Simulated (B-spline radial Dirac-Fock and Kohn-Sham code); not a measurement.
Th³⁺: non-radiative channels of the L3 vacancy

System: the Th³⁺ ion, configuration [Rn] 5f1, inside a Watson sphere of charge -3 and radius 1.6 Å (a model of the Madelung potential; inside it an electron's potential energy is raised by 27.0 eV).

Level of theory: a relativistic independent-particle model: LDA orbitals of the hole state, radiative multipoles to third order, Auger rates from the Coulomb interaction with a continuum orbital, Dirac-Fock energies; a radial finite-basis atomic code. Kinetic energies are configuration averages from the vacuum level; the two-hole energies are estimated from single-hole states.

```
transition  kinetic energy (eV)  width (meV)  share (%)
   L3-M1M3               6994.2          135        3.0
   L3-M2M3               7335.4          233        5.2
   L3-M1M5               7698.1         33.4        0.7
   L3-M2M5               8045.4         93.5        2.1
   L3-M3M3               8122.8          265        5.9
   L3-M3M4               8677.0          301        6.7
   L3-M3M5               8842.2          389        8.7
   L3-M4M4               9227.2         42.7        1.0
   L3-M4M5               9385.7          823       18.4
   L3-M5M5               9548.0          516       11.5
   L3-M2N3              10455.5         39.4        0.9
   L3-M3N1              10874.6         35.7        0.8
   L3-M3N2              11032.2         55.4        1.2
   L3-M3N3              11241.5          109        2.4
   L3-M3N4              11494.2         67.0        1.5
   L3-M3N5              11533.3         84.8        1.9
   L3-M4N3              11800.0         46.6        1.0
   L3-M5N3              11959.2         68.5        1.5
   L3-M4N5              12092.4          129        2.9
   L3-M5N4              12212.4          158        3.5
   L3-M5N5              12252.4          187        4.2
   L3-M5N6              12587.4         43.9        1.0
   L3-M5N7              12598.7         38.0        0.8
   L3-M5O5              12868.3         33.6        0.8
```

The listed channels hold 88 % of the non-radiative rate. Summed by principal shells, of 4.47 eV in all: LMM 64.1 %, LMN 27.0 %, LMO 4.8 %, LNN 2.6 %, LNO 1.0 %, LMP 0.4 %.

Values without a named source are computed, but for edge energies of neutral atoms, which are taken from tables.
